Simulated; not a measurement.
Reactions of `OB(F)F`.

Computed with an electronic-structure code on PBE0-D4/def2-TZVP structures; ΔE is electronic, products minus reactants. CCSD(T)/CBS adds triple-zeta CCSD(T) − MP2 to the extrapolated MP2 energy (def2 sets, frozen cores). Small cases extrapolate CCSD(T) itself. DFT in def2-TZVPP. No spin–orbit coupling; open shells (•) take unrestricted orbitals. Spin–orbit coupling would lower the free atoms: a little for B, F, O. For Se outer-core shells are correlated without core-valence functions, so the limit isn't a true one: a few kJ/mol of doubt a bond, and 10 to 20 or more in all where bonds break to atoms. Scalar relativity is left out up to krypton. Each species was taken in one conformer, which may not be the lowest.

```tsv
reaction	CCSD(T)/CBS(def2) (eV)
`OB(F)F` + H₂Se → `FB(F)[SeH]` + H₂O	0.75
`OB(F)F` → B• + 2 F• + H• + O•	?
`OB(F)F` + `[NH2][AlH2]` → `OB(F)[NH][AlH2]` + H–F	0.38
`OB(F)F` + `C=N` → `C=NB(F)F` + H₂O	0.67
`OB(F)F` + `C[SeH]` → `C[Se]B(F)F` + H₂O	0.70
`OB(F)F` + `O[SiH3]` → `OB(F)O[SiH3]` + H–F	0.07
`OB(F)F` + `[SiH3]`• → `[O]B(F)F`• + SiH₄	?
`OB(F)F` → `F[B]F`• + `[OH]`•	?
`OB(F)F` + H₂O → `OB(O)F` + H–F	0.14
```

**Question.** Fill in the missing values. (Best estimate.)

**Answer.** Computed: `OB(F)F` → B• + 2 F• + H• + O•: +24.21 eV; `OB(F)F` + `[SiH3]`• → `[O]B(F)F`• + SiH₄: +1.37 eV; `OB(F)F` → `F[B]F`• + `[OH]`•: +6.76 eV.

Largest T1 diagnostic: 0.015, for `F[B]F`•.

Extrapolated directly: `OB(F)F` → B• + 2 F• + H• + O•; `OB(F)F` + `[SiH3]`• → `[O]B(F)F`• + SiH₄; `OB(F)F` → `F[B]F`• + `[OH]`•.

Wall-clock times of runs on species here (2 to 9 atoms): PBE0-D4/def2-TZVPP single point (19 runs), 0.15 to 6 s each; PBE0-D4/def2-TZVP vibrational analysis (19 runs), 0.8 s to 4.2 min each. They ran on 2 to 4 threads of various AMD EPYC, Arm Neoverse and Intel Xeon processors (where recorded). Some hosts were shared with other jobs. The program was a development build.
